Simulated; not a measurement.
Two members of one family (Series CuX(C2H4)), computed with an electronic-structure code in the gas phase. The two geometries come from different levels. Binding counts from free atoms in the multiplicity of their measured ground term, without zero-point energy. Names give formal oxidation states. A dash marks a value that wasn't run or was left out as unsound. The structures are stationary points that may keep the symmetry of their start.

First: Cu(C2H4)F (singlet, charge 0, B3LYP-D4/def2-SVP geometry).

```xyz
8

Cu    0.9878   -0.7602    0.2919
C    -0.3730    0.2881   -0.8218
C    -0.6229    0.4778    0.5173
H     0.2114    1.0129   -1.3978
H    -0.9221   -0.4616   -1.4008
H    -1.3767   -0.1168    1.0448
H    -0.2439    1.3583    1.0475
F     2.3393   -1.7985    0.7190
```

```
                level  HOMO (eV)  LUMO (eV)  gap (eV)  vertical IE (eV)  vertical triplet (eV)  binding per atom (eV)
LDA (SPW92)/def2-TZVP      -6.27      -3.10      3.17                 –                      –                   4.38
     PBE-D4/def2-TZVP      -5.99      -2.82      3.17              9.92                   3.78                   3.90
    BLYP-D4/def2-TZVP      -5.92      -2.69      3.22                 –                      –                   3.80
     PBE0-D4/def2-SVP      -7.25      -1.67      5.58                 –                      –                   3.82
    PBE0-D4/def2-TZVP      -7.60      -1.91      5.69              9.71                   3.33                   3.77
```

Metal–donor distances: 2 × C 2.04 to 2.05 Å, 1 × F 1.76 Å.

Second: Cu(C2H4)(SH) (singlet, charge 0, PBE0-D4/def2-SVP geometry).

| atom | x (Å) | y (Å) | z (Å) |
| --- | --- | --- | --- |
| Cu1 | -0.5482 | -0.0516 | 0.6584 |
| C2 | 0.9586 | -0.6124 | -0.6153 |
| C3 | 0.0975 | 0.2329 | -1.2682 |
| H4 | 1.8802 | -0.2420 | -0.1535 |
| H5 | 0.8641 | -1.6995 | -0.7005 |
| H6 | -0.7135 | -0.1513 | -1.8962 |
| H7 | 0.3028 | 1.3060 | -1.3478 |
| S8 | -1.7593 | 0.0752 | 2.4185 |
| H9 | -1.0824 | 1.1426 | 2.9045 |

Estimate the same table for the second.


```json
{"level": "LDA (SPW92)/def2-TZVP", "HOMO (eV)": "-5.39", "LUMO (eV)": "-2.87", "gap (eV)": "2.53", "vertical IE (eV)": "–", "vertical triplet (eV)": "–", "binding per atom (eV)": "4.16"}
{"level": "PBE-D4/def2-TZVP", "HOMO (eV)": "-5.21", "LUMO (eV)": "-2.62", "gap (eV)": "2.58", "vertical IE (eV)": "8.31", "vertical triplet (eV)": "3.31", "binding per atom (eV)": "3.71"}
{"level": "BLYP-D4/def2-TZVP", "HOMO (eV)": "-5.02", "LUMO (eV)": "-2.47", "gap (eV)": "2.55", "vertical IE (eV)": "–", "vertical triplet (eV)": "–", "binding per atom (eV)": "3.61"}
{"level": "PBE0-D4/def2-SVP", "HOMO (eV)": "-5.83", "LUMO (eV)": "-1.59", "gap (eV)": "4.24", "vertical IE (eV)": "–", "vertical triplet (eV)": "–", "binding per atom (eV)": "3.66"}
{"level": "PBE0-D4/def2-TZVP", "HOMO (eV)": "-6.13", "LUMO (eV)": "-1.80", "gap (eV)": "4.33", "vertical IE (eV)": "8.21", "vertical triplet (eV)": "3.33", "binding per atom (eV)": "3.62"}
```

Metal–donor distances: 2 × C 2.05 Å, 1 × S 2.14 Å.

Run times: 20 timed runs behind this (inputs of 8 to 9 atoms) took 1.1 to 26 s of wall time each (median 3.6 s), on 2 to 4 threads of Arm Neoverse V1. For example: PBE0-D4/def2-SVP single point (2 runs, 8 to 9 atoms), 1.4 to 2.2 s each on 2 to 4 threads; BLYP-D4/def2-TZVP single point (2 runs, 8 to 9 atoms), 1.7 to 2.6 s each on 2 to 4 threads; PBE-D4/def2-TZVP single point (6 runs, 8 to 9 atoms), 1.8 to 10 s each on 2 to 4 threads; PBE0-D4/def2-TZVP single point (6 runs, 8 to 9 atoms), 3.5 to 20 s each on 2 to 4 threads; PBE0-D4/def2-SVP relaxation (9 atoms), 11 s on 4 threads; B3LYP-D4/def2-SVP relaxation (8 atoms), 26 s on 2 threads. Launch command of the longest: `dft run in.yaml --threads 2 --pin off --events-out ev --progress --plain --max-ram 4352MiB`. The times give a sense of scale, and aren't a controlled comparison. The hosts were shared, and the program was a development build.
